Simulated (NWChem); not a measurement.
Molecule: C3H4BNO; SMILES B1(CN=C1)C=O

```xyz
10

O      0.0903    -2.4464    -0.2456
C     -0.0942    -1.4610     0.4530
B     -0.0225    -0.0229    -0.2037
C      1.0794     1.0244    -0.2064
N      0.1877     1.8377     0.3074
C     -1.0661     1.1688    -0.2205
H     -0.3451    -1.5882     1.5364
H      2.1501     1.2062    -0.1413
H     -1.3266     1.5977    -1.1874
H     -1.9162     1.2131     0.4664
```
Atoms are numbered in this order, from 1.

All runs: NWChem. Medium grid unless said otherwise, to which SCAN and Minnesota functionals are sensitive. Structure relaxed at the B3LYP/6-31G* (spherical d) level.

Problem. Among these, which level gives the lowest value of “dipole (D)”?
A) Hartree-Fock/def2-SVP
B) B3LYP/def2-SVP
C) PBE/def2-SVP
D) M06-2X/def2-SVP

Solution. C, PBE/def2-SVP. Values: PBE/def2-SVP 1.53; B3LYP/def2-SVP 1.61; M06-2X/def2-SVP 1.63; Hartree-Fock/def2-SVP 1.65
